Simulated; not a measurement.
Input (MP2/def2-TZVP):

Input:
```yaml
crystal:
  periodic: [false, false, false]
  atoms:
    - {symbol: Ga, position_ang: [0.00000000, 0.00000000, 0.00000000]}
    - {symbol: O, position_ang: [-0.00000000, -0.00000000, -1.69587201]}
    - {symbol: O, position_ang: [0.00000000, 0.00000000, 1.69587201]}
basis:
  gaussian:
    orbitals: def2-TZVP
magnetization: {spin_polarized: true, initial_magnetization: 1}
correlation: {method: mp2, electrons: outside_noble_gas}
relax: {f_tol: 0.003, max_steps: 100}
```

Output:

```
Functional definition: HF
these checks for a lower state are left out or cut short: cluster_reference
integrals: 0.08 GiB planned
771 factors; integrals over basis functions are off by at most 3.5e-4 eV
mean field: 0.38 GiB planned
mean field evaluation 1: about -56402.5334 eV, gradient 3.1e1 eV
mean field evaluation 2: about -56402.5367 eV, gradient 3.1e1 eV
mean field evaluation 4: about -56407.0761 eV, gradient 3.8e0 eV
mean field evaluation 8: about -56407.5710 eV, gradient 3.1e-1 eV
mean field evaluation 16: about -56407.5973 eV, gradient 7.2e-1 eV
mean field evaluation 32: about -56407.4708 eV, gradient 2.8e0 eV
mean field evaluation 64: about -56405.7681 eV, gradient 6.8e-1 eV
mean field evaluation 96: about -56404.8448 eV, gradient 9.3e0 eV
mean field evaluation 128: about -56406.0300 eV, gradient 2.9e-2 eV
mean field evaluation 160: about -56407.5130 eV, gradient 2.8e0 eV
mean field evaluation 192: about -56407.5742 eV, gradient 9.3e-5 eV
mean field -56407.73985174 eV, -2072.9462050123 hartree, gradient 1.7e-6 eV, S^2 0.760492; 16 other end points of the search recorded, 0 dependent functions left out
16 core orbitals not correlated, not the lowest: weight in the atoms' cores, before any rotation towards them, 0.621 or more for the frozen orbitals, at most 0.262 for the correlated occupied ones
reference -56407.73985174 eV, -2072.9462050123 hartree; 8, 7 occupied and 86, 87 virtual orbitals, 771 factors
densities: 0.34 GiB planned
second order -13.89147927 eV of doubles, -0.00000000 eV of singles
the calculation of the forces begins
WARN: the results are in doubt because the forces break the atoms' symmetry
relax step   1: F+E_penalty+E_count = -56421.63133102 eV  Δ(F+E_penalty+E_count) = +0.000e0 eV  max|allowed force component| = 4.552e0 eV/Å  Δτ_max = 0.0000 Å  (872 SCF iters, accepted)
these checks for a lower state are left out or cut short: starts, cluster_reference, orbital_swaps, neighbouring_geometries, increment
integrals: 0.08 GiB planned
771 factors; integrals over basis functions are off by at most 3.6e-4 eV
mean field: 0.38 GiB planned
mean field -56407.87082932 eV, -2072.9510183494 hartree, gradient 2.3e-6 eV, S^2 0.761514; 0 other end points of the search recorded, 0 dependent functions left out
16 core orbitals not correlated, not the lowest: weight in the atoms' cores, before any rotation towards them, 0.603 or more for the frozen orbitals, at most 0.277 for the correlated occupied ones
reference -56407.87082932 eV, -2072.9510183494 hartree; 8, 7 occupied and 86, 87 virtual orbitals, 771 factors
densities: 0.34 GiB planned
second order -13.89685062 eV of doubles, -0.00000000 eV of singles
the calculation of the forces begins
relax step   2: F+E_penalty+E_count = -56421.76767994 eV  Δ(F+E_penalty+E_count) = -1.363e-1 eV  max|allowed force component| = 1.897e0 eV/Å  Δτ_max = 0.0269 Å  (59 SCF iters, accepted)
these checks for a lower state are left out or cut short: starts, cluster_reference, orbital_swaps, neighbouring_geometries, increment
integrals: 0.08 GiB planned
771 factors; integrals over basis functions are off by at most 3.8e-4 eV
mean field: 0.38 GiB planned
mean field -56407.89360906 eV, -2072.9518554895 hartree, gradient 9.9e-7 eV, S^2 0.763526; 0 other end points of the search recorded, 0 dependent functions left out
16 core orbitals not correlated, not the lowest: weight in the atoms' cores, before any rotation towards them, 0.565 or more for the frozen orbitals, at most 0.299 for the correlated occupied ones
reference -56407.89360906 eV, -2072.9518554895 hartree; 8, 7 occupied and 86, 87 virtual orbitals, 771 factors
densities: 0.34 GiB planned
second order -13.88469548 eV of doubles, -0.00000000 eV of singles
the calculation of the forces begins
relax step   3: F+E_penalty+E_count = -56421.77830454 eV  Δ(F+E_penalty+E_count) = -1.062e-2 eV  max|allowed force component| = 2.010e0 eV/Å  Δτ_max = 0.0380 Å  (55 SCF iters, accepted)
these checks for a lower state are left out or cut short: starts, cluster_reference, orbital_swaps, neighbouring_geometries, increment
integrals: 0.08 GiB planned
771 factors; integrals over basis functions are off by at most 3.6e-4 eV
mean field: 0.38 GiB planned
mean field evaluation 224: about -56407.8886 eV, gradient 3.3e-2 eV
mean field -56407.88858889 eV, -2072.9516710014 hartree, gradient 2.8e-6 eV, S^2 0.764492; 0 other end points of the search recorded, 0 dependent functions left out
16 core orbitals not correlated, not the lowest: weight in the atoms' cores, before any rotation towards them, 0.603 or more for the frozen orbitals, at most 0.284 for the correlated occupied ones
reference -56407.88858889 eV, -2072.9516710014 hartree; 8, 7 occupied and 86, 87 virtual orbitals, 771 factors
densities: 0.34 GiB planned
second order -13.91687738 eV of doubles, -0.00000000 eV of singles
the calculation of the forces begins
relax step   4: F+E_penalty+E_count = -56421.80546626 eV  Δ(F+E_penalty+E_count) = -2.716e-2 eV  max|allowed force component| = 9.181e-2 eV/Å  Δτ_max = 0.0167 Å  (60 SCF iters, accepted)
these checks for a lower state are left out or cut short: starts, cluster_reference, orbital_swaps, neighbouring_geometries, increment
integrals: 0.08 GiB planned
771 factors; integrals over basis functions are off by at most 3.6e-4 eV
mean field: 0.38 GiB planned
mean field -56407.89264369 eV, -2072.9518200127 hartree, gradient 2.1e-6 eV, S^2 0.764035; 0 other end points of the search recorded, 0 dependent functions left out
16 core orbitals not correlated, not the lowest: weight in the atoms' cores, before any rotation towards them, 0.600 or more for the frozen orbitals, at most 0.284 for the correlated occupied ones
reference -56407.89264369 eV, -2072.9518200127 hartree; 8, 7 occupied and 86, 87 virtual orbitals, 771 factors
densities: 0.34 GiB planned
second order -13.91294851 eV of doubles, -0.00000000 eV of singles
the calculation of the forces begins
relax step   5: F+E_penalty+E_count = -56421.80559220 eV  Δ(F+E_penalty+E_count) = -1.259e-4 eV  max|allowed force component| = 1.776e-2 eV/Å  Δτ_max = 0.0024 Å  (51 SCF iters, accepted)
these checks for a lower state are left out or cut short: starts, cluster_reference, orbital_swaps, neighbouring_geometries, increment
integrals: 0.08 GiB planned
771 factors; integrals over basis functions are off by at most 3.6e-4 eV
mean field: 0.38 GiB planned
mean field -56407.89194020 eV, -2072.9517941601 hartree, gradient 9.6e-6 eV, S^2 0.764116; 0 other end points of the search recorded, 0 dependent functions left out
16 core orbitals not correlated, not the lowest: weight in the atoms' cores, before any rotation towards them, 0.600 or more for the frozen orbitals, at most 0.284 for the correlated occupied ones
reference -56407.89194020 eV, -2072.9517941601 hartree; 8, 7 occupied and 86, 87 virtual orbitals, 771 factors
densities: 0.34 GiB planned
second order -13.91366017 eV of doubles, -0.00000000 eV of singles
the calculation of the forces begins
relax step   6: F+E_penalty+E_count = -56421.80560038 eV  Δ(F+E_penalty+E_count) = -8.176e-6 eV  max|allowed force component| = 3.917e-4 eV/Å  Δτ_max = 0.0005 Å  (39 SCF iters, accepted)
these checks for a lower state are left out or cut short: cluster_reference
integrals: 0.08 GiB planned
771 factors; integrals over basis functions are off by at most 3.6e-4 eV
mean field: 0.38 GiB planned
mean field evaluation 256: about -56407.8686 eV, gradient 5.1e-1 eV
mean field evaluation 288: about -56407.2539 eV, gradient 5.3e-2 eV
mean field evaluation 320: about -56407.8919 eV, gradient 9.3e-5 eV
mean field evaluation 352: about -56405.1626 eV, gradient 6.9e0 eV
mean field evaluation 384: about -56407.2422 eV, gradient 4.2e-1 eV
mean field evaluation 416: about -56407.5599 eV, gradient 8.9e-1 eV
mean field -56407.89194020 eV, -2072.9517941601 hartree, gradient 9.6e-6 eV, S^2 0.764116; 15 other end points of the search recorded, 0 dependent functions left out
16 core orbitals not correlated, not the lowest: weight in the atoms' cores, before any rotation towards them, 0.600 or more for the frozen orbitals, at most 0.284 for the correlated occupied ones
reference -56407.89194020 eV, -2072.9517941601 hartree; 8, 7 occupied and 86, 87 virtual orbitals, 771 factors
densities: 0.34 GiB planned
second order -13.91366017 eV of doubles, -0.00000000 eV of singles
the calculation of the forces begins
Total energy: -56421.80560038 eV, -2073.4631117404 hartree
Atom 0 at     0.000000     0.000000    -0.045210 Å, force    -0.000000     0.000000     0.000259 eV/Å
Atom 1 at    -0.000000     0.000000    -1.707344 Å, force     0.000000    -0.000000    -0.000392 eV/Å
Atom 2 at    -0.000000    -0.000000     1.752554 Å, force    -0.000000     0.000000     0.000133 eV/Å
Dipole moment:    -0.000000    -0.000000     0.560169 e Å
Checks for a lower state left out: cluster_reference
```
